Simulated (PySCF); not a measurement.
C4H7O, charge -1, singlet, at a GFN2-xTB geometry of the parent state (a state made from the parent by changing its charge); MP2/6-31G (PySCF).

Input for PySCF:
```python
from pyscf import gto, scf, mp

mol = gto.M(
    atom='''
C    -1.986062    0.387775   -0.023194
C    -0.634091    0.437692    0.549851
C     0.482605   -0.158377   -0.108251
C     1.813710   -0.026073    0.603584
O     0.379543   -0.744348   -1.185477
H    -1.965938   -0.149025   -0.968987
H    -2.376176    1.396902   -0.180061
H    -2.678988   -0.103456    0.665049
H    -0.483966    0.939252    1.494083
H     1.757442   -0.488773    1.586874
H     2.591333   -0.511304    0.020763
H     2.062978    1.025085    0.734160
''',
    basis='6-31g',
    charge=-1,
    spin=0,
    verbose=5,
)

mf = scf.RHF(mol)
mf.kernel()

pt = mp.MP2(mf)
pt.kernel()
print('E(MP2) = %.10f' % pt.e_tot)
mf.analyze()
```

The log (banner, timings and long lists left out):

```
PySCF version 2.14.0

[INPUT] verbose = 5
[INPUT] max_memory = 4000
[INPUT] num. atoms = 12
[INPUT] num. electrons = 40
[INPUT] charge = -1
[INPUT] spin (= nelec alpha-beta = 2S) = 0
[INPUT] symmetry False subgroup None
[INPUT] Mole.unit = angstrom
[INPUT] Symbol           X                Y                Z      unit          X                Y                Z       unit  Magmom
[...]
[INPUT] ---------------- BASIS SET ----------------
[INPUT] l, kappa, [nprim/nctr], expnt,             c_1 c_2 ...
[INPUT] C
[...]
                                457.36951         0.0140373
                                103.94869         0.0688426
                                29.210155         0.2321844
                                9.286663          0.4679413
                                3.163927          0.362312
[...]
                                1.8812885         -0.1608542
                                0.5442493         1.1434564
[...]
                                1.8812885         0.316424
                                0.5442493         0.7443083
[...]
[INPUT] O
[...]
                                825.23495         0.0139501
                                188.04696         0.0684451
                                52.9645           0.2327143
                                16.89757          0.470193
                                5.7996353         0.3585209
[...]
                                3.5999336         -0.1480263
                                1.0137618         1.130767
[...]
                                3.5999336         0.3397528
                                1.0137618         0.7271586
[...]
[INPUT] H
[...]
                                2.8253937         0.23472695
                                0.6401217         0.81375733
[...]
nuclear repulsion = 167.894593251162
number of shells = 39
number of NR pGTOs = 138
number of NR cGTOs = 59
basis = 6-31g
ecp = {}

******** <class 'pyscf.scf.hf.RHF'> ********
method = RHF
initial guess = minao
damping factor = 0
level_shift factor = 0
DIIS = <class 'pyscf.scf.diis.CDIIS'>
diis_start_cycle = 1
diis_space = 8
diis_damp = 0
SCF conv_tol = 1e-09
SCF conv_tol_grad = None
SCF max_cycles = 50
direct_scf = True
direct_scf_tol = 1e-13
Set gradient conv threshold to 3.16228e-05
Initial guess from minao.
E1 = -642.3592004520351  E2 = 243.28138863360454  Ecoul = 274.92268342325167  Exc = -31.641294789647134
init E= -231.183218567268
cond(S) = 1097.8497830359508
[...]
  mo_energy =
[...]
converged SCF energy = -230.257375359751
E(RMP2) = -230.749465508638  E_corr = -0.492090148886407
E(SCS-RMP2) = -230.746693234583  E_corr = -0.489317874831392
E(MP2) = -230.7494655086
Total Energy =                        -230.257375359751194
[...]
2 C 3pz         -0.24184   0.15539   0.06738   0.19307
3 C 1s          -0.00092   0.00005  -0.00134  -0.00013
3 C 2s          -0.00622  -0.01970  -0.01815   0.01287
3 C 3s          -0.31477  -0.11051  -0.54485  -0.07849
3 C 2px         -0.03000  -0.01582  -0.06767  -0.01718
3 C 2py         -0.00372  -0.00963  -0.01175   0.00105
3 C 2pz         -0.01735  -0.02276  -0.04511  -0.00428
3 C 3px          0.14202  -0.07167   0.11524  -0.00015
3 C 3py         -0.06577   0.01704  -0.01855   0.02180
3 C 3pz         -0.06588   0.00456   0.00836   0.03864
4 O 1s           0.00028  -0.00065   0.00001   0.00223
4 O 2s          -0.02261   0.06080  -0.00272  -0.08874
4 O 3s           0.00700  -0.06912  -0.03333   0.90040
4 O 2px          0.02974   0.03652   0.00897  -0.00411
4 O 2py         -0.01751   0.02710  -0.00396  -0.02398
4 O 2pz         -0.02043   0.06120  -0.00381  -0.04404
4 O 3px         -0.46529  -0.37917  -0.07919   0.00828
4 O 3py          0.18904  -0.08287   0.03314   0.11959
4 O 3pz          0.16889  -0.28298   0.03047   0.21528
5 H 1s           0.00866   0.08481  -0.00889   0.01020
5 H 2s          -0.12636  -0.21076   0.09743  -0.06132
6 H 1s           0.02293   0.00511  -0.01422   0.00115
6 H 2s          -0.10137  -0.03453   0.12402  -0.00597
7 H 1s           0.02293   0.00511  -0.01422   0.00115
7 H 2s          -0.10137  -0.03453   0.12402  -0.00597
8 H 1s          -0.08598   0.11548   0.00993   0.02836
8 H 2s           0.25808  -0.23045  -0.00420  -0.06234
9 H 1s           0.00446   0.01132   0.02088   0.00362
9 H 2s          -0.08993  -0.04541  -0.14434   0.00138
10 H 1s          0.01006   0.01616   0.01079  -0.00707
10 H 2s         -0.02662  -0.04396  -0.09555  -0.02113
11 H 1s          0.00446   0.01132   0.02088   0.00362
11 H 2s         -0.08993  -0.04541  -0.14434   0.00138
 ** Mulliken pop on meta-lowdin orthogonal AOs  **
 ** Mulliken pop  **
 ** Mulliken atomic charges  **
charge of    0C =     -0.26627
charge of    1C =     -0.45687
charge of    2C =      0.31118
charge of    3C =     -0.32165
charge of    4O =     -0.72358
charge of    5H =      0.10194
charge of    6H =      0.04106
charge of    7H =      0.04106
charge of    8H =      0.02759
charge of    9H =      0.08293
charge of   10H =      0.07967
charge of   11H =      0.08293

WARN: System has nonzero charge -1; the dipole moment is origin-dependent.
Location of origin: [0. 0. 0.]

Dipole moment(X, Y, Z, Debye):  1.07725,  1.18841,  2.49583
```
